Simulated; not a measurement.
Molecule: dichloro(dimethoxy)germane, C2H6Cl2GeO2, charge 0, multiplicity 1. 
Structure (B3LYP-D3(BJ)/def2-TZVP minimum search):
```xyz
13

C      2.0641     0.4821     1.6698
O      1.0371    -0.4366     1.2873
Ge    -0.0033    -0.0497    -0.0784
Cl     1.1444     0.3924    -1.8277
Cl    -1.2355    -1.7754    -0.3543
O     -0.9744     1.3885     0.2146
C     -1.9414     1.3800     1.2681
H      1.6539     1.4657     1.9137
H      2.5429     0.0673     2.5559
H      2.8113     0.5927     0.8804
H     -2.3819     2.3757     1.2985
H     -2.7296     0.6479     1.0769
H     -1.4805     1.1643     2.2356
```

Dipole moments at this geometry, in debye (magnitudes).

| level | program | dipole (D) |
|---|---|---|
| SVWN5/def2-TZVPD | unnamed code | 2.31 |
| PBE/def2-TZVPD | unnamed code | 2.27 |
| r2SCAN/def2-TZVPD | unnamed code | 2.31 |
| B97M-V/def2-TZVPD | unnamed code | 2.25 |
| PBE0/def2-TZVPD | unnamed code | 2.28 |
| BHLYP/def2-TZVPD | unnamed code | 2.32 |
| r2SCANh/def2-TZVPD | unnamed code | 2.31 |
| HSE06/def2-TZVPD | unnamed code | ? |
| CCSD(T)/def2-SVPD | unnamed code | ? |

Q: What belongs in the gaps?

A: 
- HSE06/def2-TZVPD, dipole (D): 2.28
- CCSD(T)/def2-SVPD, dipole (D): 2.30
